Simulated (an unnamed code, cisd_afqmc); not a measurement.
System: GeSe, charge 0, singlet. GeSe (SMILES [Ge]=[Se]).
B3LYP-D3(BJ)/def2-TZVP minimum from the unnamed code:
```xyz
2

Ge     0.0000     0.0000    -1.1111
Se     0.0000     0.0000     1.0458
```

Atomisation energy term by term, kcal/mol (programs: unnamed code, cisd_afqmc). UHF or UKS for unpaired electrons; spin-orbit terms are left out. Correlated methods leave the cores frozen (noble-gas shells, and filled d and f shells in the p block). No relativity. The Monte Carlo rows (phaseless AFQMC, CISD trial, step 0.005/hartree) carry one-sigma bars that omit the constraint's bias. Outlying blocks are dropped, and bars are widened where a walk drifts. Over all cases where full CI ran beside it in this data, AFQMC minus full CI had a median of +0.1 mEh and passed +0.4 mEh in a tenth of the cases. CBS(X,Y): correlation extrapolated as X^-3, Hartree-Fock from the larger set (Q,5: extrapolated as (X+1)exp(-9√X)). A bracket is a step between two methods taken in the basis named. The T1 diagnostic of GeSe ([Ge]=[Se], singlet) reaches 0.030 in the sets run.

```csv
term,basis,kcal/mol
Hartree-Fock,"CBS(cc-pVQZ,cc-pV5Z)",63.98
CCSD correlation,"CBS(cc-pVQZ,cc-pV5Z)",48.21
(T),"CBS(cc-pVQZ,cc-pV5Z)",7.44
CCSDT(Q) - CCSD(T),cc-pV5Z,0.59
CCSDTQ - CCSDT(Q),cc-pVDZ,-0.11
minus zero-point energy,"B3LYP-D3(BJ)/def2-TZVP, harmonic",-0.58
sum: D0,,119.5
```

The step beyond CCSD(T) by other levels: CCSDTQ in cc-pVDZ 0.77; AFQMC/CISD in cc-pVDZ 0.11 ± 0.26; CCSDT(Q) in cc-pVDZ 0.88; AFQMC/CISD in cc-pVTZ 0.21 ± 0.26; CCSDT(Q) in cc-pVTZ 0.67; CCSDT(Q) in cc-pVQZ 0.62 kcal/mol.
